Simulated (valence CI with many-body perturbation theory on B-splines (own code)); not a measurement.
## E1 line list for Lr89+

Calculated by relativistic CI+MBPT: four valence electrons over a frozen Dirac-Fock core [Ne], a basis of 11 s, 11 p, 10 d, 8 f, 5 g, 2 h functions for each j, with the one-electron correlation potential Σ1 (screened to all orders), the two-electron term Σ2, the three-electron term Σ3, Breit, model QED; selected single and double excitations, second order for the rest, scaled by the run's own slope (own B-spline code, finite nucleus).

The last digits are not significant, and no measured levels were compared; by estimate large intervals hold to a few tenths of a per cent, small ones and those within an open d or f shell to about a per cent. Among the levels kept, up to 660 cm⁻¹ of a level comes from second order outside the variational space, and about a tenth of that is noise between levels of different J, which matters for small intervals.

Lines 1 to 50 of 516 in falling wavelength, among levels below 6923.2 eV, chosen from the strongest by gf and those to the six lowest levels. Wavelengths and rates use the calculated energies. Electric multipoles are in the length gauge, E1 and E2 with the static RPA response of the core. Weak lines are less certain than strong ones. Lines between different terms over intervals too small for the method are left out, as are lines whose strength nearly cancels. Where a level lies close to another of its J and parity, the split of strength between their lines is uncertain.

Levels are named by their leading jj configuration (3d3/2^4 stands for four electrons in 3d with j = 3/2), which in mixed levels can hold well under half, so a name can repeat and another be missing. Letters in brackets count levels of one name in rising energy.

```csv
λ vac (Å),Upper,Lower,A (s⁻¹),S (a.u.)
52.10,(3s 3p1/2 3d3/2 3d5/2) J=5,(3s^2 3d3/2 3d5/2) J=4,2.52e+10,1.93e-02
44.24,(3s 3p1/2 3p3/2 3d5/2) J=5,(3s^2 3p3/2 3d5/2) J=4,4.96e+10,2.33e-02
44.23,(3s 3p1/2 3d5/2^2) J=5,(3s^2 3d5/2^2) J=4,6.36e+10,2.99e-02
43.47,(3s 3p1/2^2 3p3/2) J=2,(3s^2 3p1/2 3p3/2) J=2,3.06e+10,6.21e-03
43.37,(3s 3p1/2 3d5/2^2) J=3 [a],(3s^2 3d5/2^2) J=2,5.94e+10,1.67e-02
43.29,(3s 3p1/2 3p3/2 3d5/2) J=4 [c],(3s^2 3p3/2 3d5/2) J=3,3.70e+10,1.33e-02
42.66,(3s 3p1/2 3p3/2 3d5/2) J=3 [b],(3s^2 3p3/2 3d5/2) J=2,5.05e+10,1.35e-02
42.12,(3s 3p1/2 3p3/2 3d3/2) J=3 [c],(3s^2 3p3/2 3d3/2) J=3,5.51e+10,1.42e-02
41.66,(3s 3p1/2^2 3p3/2) J=2,(3s^2 3p1/2 3p3/2) J=1,4.27e+10,7.62e-03
41.52,(3s 3p1/2^2 3d5/2) J=3,(3s^2 3p1/2 3d5/2) J=2,6.74e+10,1.67e-02
41.09,(3s 3p1/2 3d3/2 3d5/2) J=4 [b],(3s 3p1/2 3p3/2 3d5/2) J=3 [c],4.24e+10,1.31e-02
40.72,(3p1/2^2 3p3/2 3d5/2) J=3,(3s 3p1/2 3p3/2 3d5/2) J=2 [c],5.17e+10,1.21e-02
40.63,(3p1/2 3p3/2^2 3d3/2) J=4,(3s 3p3/2^2 3d3/2) J=4,4.06e+10,1.21e-02
40.59,(3s 3p1/2^2 3d3/2) J=1,(3s^2 3p1/2 3d3/2) J=2,8.39e+10,8.31e-03
40.51,(3s 3p1/2 3d5/2^2) J=4 [b],(3s^2 3d5/2^2) J=4,5.30e+10,1.57e-02
40.14,(3s 3p1/2 3d5/2^2) J=3 [b],(3s^2 3d5/2^2) J=4,6.88e+10,1.54e-02
39.90,(3p1/2^2 3d5/2^2) J=4,(3s 3p1/2 3d5/2^2) J=3 [b],9.64e+10,2.72e-02
39.86,(3s 3p1/2^2 3d3/2) J=1,(3s 3p1/2^2 3p3/2) J=1,3.49e+10,3.27e-03
39.54,(3p1/2^2 3d5/2^2) J=4,(3s 3p1/2 3d5/2^2) J=4 [b],8.15e+10,2.24e-02
39.08,(3s 3p1/2^2 3p3/2) J=1,(3s^2 3p1/2 3p3/2) J=2,9.08e+10,8.03e-03
39.06,(3s 3p1/2^2 3d5/2) J=2,(3s^2 3p1/2 3d5/2) J=3,9.78e+10,1.44e-02
39.04,(3p1/2^2 3p3/2 3d3/2) J=3,(3s 3p1/2 3p3/2 3d3/2) J=3 [c],6.34e+10,1.30e-02
39.02,(3s 3p1/2^2 3d3/2) J=2,(3s^2 3p1/2 3d3/2) J=2,7.44e+10,1.09e-02
38.87,(3p1/2^2 3d3/2 3d5/2) J=3,(3s 3p1/2 3d3/2 3d5/2) J=3 [b],6.99e+10,1.42e-02
38.83,(3p1/2^2 3d5/2^2) J=2,(3s 3p1/2 3d5/2^2) J=2 [b],1.10e+11,1.59e-02
38.41,(3s^2 3p1/2 3d3/2) J=2,(3s^2 3p1/2 3p3/2) J=2,2.85e+10,3.99e-03
38.35,(3s 3p1/2^2 3d3/2) J=2,(3s 3p1/2^2 3p3/2) J=1,2.68e+10,3.73e-03
37.99,(3p1/2^2 3p3/2 3d5/2) J=3,(3s 3p1/2 3p3/2 3d5/2) J=4 [c],7.44e+10,1.41e-02
37.79,(3s 3p1/2 3p3/2 3d5/2) J=3 [c],(3s^2 3p3/2 3d5/2) J=4,7.34e+10,1.37e-02
37.61,(3s 3p1/2^2 3p3/2) J=1,(3s^2 3p1/2 3p3/2) J=1,3.90e+10,3.07e-03
37.42,(3s 3p3/2 3d3/2^2) J=2 [a],(3s 3p3/2^2 3d3/2) J=3 [a],8.41e+10,1.09e-02
37.22,(3s 3p3/2 3d3/2^2) J=3 [a],(3s 3p3/2^2 3d3/2) J=4,1.15e+11,2.04e-02
37.22,(3p1/2^2 3d3/2^2) J=2,(3p1/2^2 3p3/2 3d3/2) J=2,1.04e+11,1.32e-02
37.18,(3p1/2^2 3d3/2 3d5/2) J=2,(3p1/2^2 3p3/2 3d5/2) J=3,8.98e+10,1.14e-02
37.12,(3p1/2^2 3d5/2^2) J=2,(3s 3p1/2 3d5/2^2) J=3 [a],1.64e+11,2.07e-02
37.07,(3p1/2^2 3d3/2 3d5/2) J=4,(3s 3p1/2 3d3/2 3d5/2) J=4 [c],7.55e+10,1.71e-02
36.99,(3p1/2^2 3p3/2 3d5/2) J=2,(3s 3p1/2 3p3/2 3d5/2) J=3 [b],1.32e+11,1.65e-02
36.96,(3p1/2^2 3d3/2^2) J=2,(3s 3p1/2 3d3/2^2) J=3,1.72e+11,2.15e-02
36.95,(3s 3p1/2 3d3/2^2) J=3,(3s 3p1/2 3p3/2 3d3/2) J=4,1.01e+11,1.76e-02
36.86,(3s 3p1/2 3d3/2 3d5/2) J=4 [a],(3s 3p1/2 3p3/2 3d5/2) J=5,6.00e+10,1.33e-02
36.84,(3s 3p1/2 3p3/2 3d3/2) J=2 [b],(3s 3p1/2 3p3/2^2) J=3,1.50e+11,1.85e-02
36.54,(3p1/2^2 3d5/2^2) J=4,(3s 3p1/2 3d5/2^2) J=5,1.55e+11,3.35e-02
36.42,(3p1/2^2 3d3/2 3d5/2) J=4,(3s 3p1/2 3d3/2 3d5/2) J=5,1.56e+11,3.35e-02
36.14,(3s 3p1/2^2 3d3/2) J=1,(3s 3p1/2^2 3p3/2) J=2,1.76e+10,1.23e-03
36.14,(3p1/2^2 3p3/2 3d3/2) J=1,(3s 3p1/2 3p3/2 3d3/2) J=2 [b],1.61e+11,1.13e-02
36.01,(3p1/2^2 3d3/2 3d5/2) J=3,(3s 3p1/2 3d3/2 3d5/2) J=4 [b],1.51e+11,2.43e-02
35.46,(3s 3p1/2 3d3/2 3d5/2) J=4 [b],(3s 3p1/2 3p3/2 3d5/2) J=5,8.77e+10,1.74e-02
34.89,(3s 3p1/2^2 3d3/2) J=2,(3s 3p1/2^2 3p3/2) J=2,1.56e+10,1.64e-03
34.13,(3p1/2^2 3p3/2 3d3/2) J=3,(3s 3p1/2 3p3/2 3d3/2) J=4,7.53e+10,1.03e-02
33.45,(3s 3p1/2 3d3/2 3d5/2) J=4 [a],(3s 3p1/2 3p3/2 3d5/2) J=4 [a],6.23e+10,1.04e-02
```

Timing: a run of the calculation behind this took 1.9 min of wall time on one thread of Arm Neoverse V2. The host was shared, so the time is rough.
